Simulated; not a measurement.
Species: Db2+. Configuration: [Rn] 5f14 6d2 6f1 (not the ground configuration).

Calculated with a radial shooting solver on a logarithmic mesh with Libxc functionals: Dirac Kohn-Sham, LDA (Slater exchange, Perdew-Wang correlation), spin-unpolarised, spherical densities, point nucleus; open shells fill j = l - 1/2 first.

Energy parts (eV):
total: -1082256.20
kinetic: 1465373.87
electron-nucleus: -2923225.95
Hartree: 391876.43
exchange-correlation: -16280.56

Orbitals (lengths in bohr, moments of r in powers of bohr; r(90%) holds 90 % of the orbital's charge):
1s1/2: occ. 2; eigenvalue (eV) -161719.1; <r^4> 9.221e-08; r(90%) 0.0208; <r^2> 0.0001744
2s1/2: occ. 2; eigenvalue (eV) -31881.06; <r^4> 0.00001160; r(90%) 0.0727; <r^2> 0.002512
2p1/2: occ. 2; eigenvalue (eV) -30842.50; <r^4> 6.337e-06; r(90%) 0.0621; <r^2> 0.001672
2p3/2: occ. 4; eigenvalue (eV) -23257.09; <r^4> 0.00001577; r(90%) 0.0784; <r^2> 0.002826
3s1/2: occ. 2; eigenvalue (eV) -8388.040; <r^4> 0.0004147; r(90%) 0.177; <r^2> 0.01645
3p1/2: occ. 2; eigenvalue (eV) -7921.964; <r^4> 0.0003432; r(90%) 0.169; <r^2> 0.01457
3p3/2: occ. 4; eigenvalue (eV) -6114.482; <r^4> 0.0006633; r(90%) 0.199; <r^2> 0.02057
3d3/2: occ. 4; eigenvalue (eV) -5427.820; <r^4> 0.0004051; r(90%) 0.177; <r^2> 0.01517
3d5/2: occ. 6; eigenvalue (eV) -5096.116; <r^4> 0.0004825; r(90%) 0.185; <r^2> 0.01672
4s1/2: occ. 2; eigenvalue (eV) -2313.915; <r^4> 0.007947; r(90%) 0.368; <r^2> 0.07452
4p1/2: occ. 2; eigenvalue (eV) -2097.500; <r^4> 0.007841; r(90%) 0.367; <r^2> 0.07317
4p3/2: occ. 4; eigenvalue (eV) -1595.932; <r^4> 0.01396; r(90%) 0.424; <r^2> 0.09819
4d3/2: occ. 4; eigenvalue (eV) -1269.077; <r^4> 0.01359; r(90%) 0.423; <r^2> 0.09443
4d5/2: occ. 6; eigenvalue (eV) -1183.244; <r^4> 0.01572; r(90%) 0.438; <r^2> 0.1018
4f5/2: occ. 6; eigenvalue (eV) -752.3422; <r^4> 0.01375; r(90%) 0.426; <r^2> 0.08967
4f7/2: occ. 8; eigenvalue (eV) -727.8233; <r^4> 0.01472; r(90%) 0.433; <r^2> 0.09298
5s1/2: occ. 2; eigenvalue (eV) -571.2798; <r^4> 0.1226; r(90%) 0.725; <r^2> 0.2966
5p1/2: occ. 2; eigenvalue (eV) -479.6348; <r^4> 0.1390; r(90%) 0.750; <r^2> 0.3132
5p3/2: occ. 4; eigenvalue (eV) -343.2157; <r^4> 0.2512; r(90%) 0.869; <r^2> 0.4207
5d3/2: occ. 4; eigenvalue (eV) -212.9472; <r^4> 0.3640; r(90%) 0.956; <r^2> 0.4943
5d5/2: occ. 6; eigenvalue (eV) -193.1627; <r^4> 0.4298; r(90%) 0.996; <r^2> 0.5365
5f5/2: occ. 6; eigenvalue (eV) -46.0941; <r^4> 1.657; r(90%) 1.38; <r^2> 0.9365
5f7/2: occ. 8; eigenvalue (eV) -42.7451; <r^4> 1.894; r(90%) 1.42; <r^2> 0.9948
6s1/2: occ. 2; eigenvalue (eV) -105.1104; <r^4> 2.694; r(90%) 1.57; <r^2> 1.374
6p1/2: occ. 2; eigenvalue (eV) -76.1513; <r^4> 4.041; r(90%) 1.74; <r^2> 1.658
6p3/2: occ. 4; eigenvalue (eV) -53.0454; <r^4> 8.784; r(90%) 2.12; <r^2> 2.433
6d3/2: occ. 2; eigenvalue (eV) -22.9237; <r^4> 37.09; r(90%) 3.05; <r^2> 4.759
6d5/2: occ. 0; eigenvalue (eV) -21.3194; <r^4> 46.15; r(90%) 3.23; <r^2> 5.313
6f5/2: occ. 1; eigenvalue (eV) -6.4312; <r^4> 1606; r(90%) 7.91; <r^2> 32.29
6f7/2: occ. 0; eigenvalue (eV) -6.3987; <r^4> 1649; r(90%) 7.96; <r^2> 32.80

The highest occupied level is 6f5/2 at -6.431 eV. The configuration is held as typed, so some empty levels lie below it. The density falls to 0.001 e/bohr^3 at r = 4.43 bohr.

Time and hardware: the calculation behind this took 0.17 s of wall time on one thread (processor not recorded).
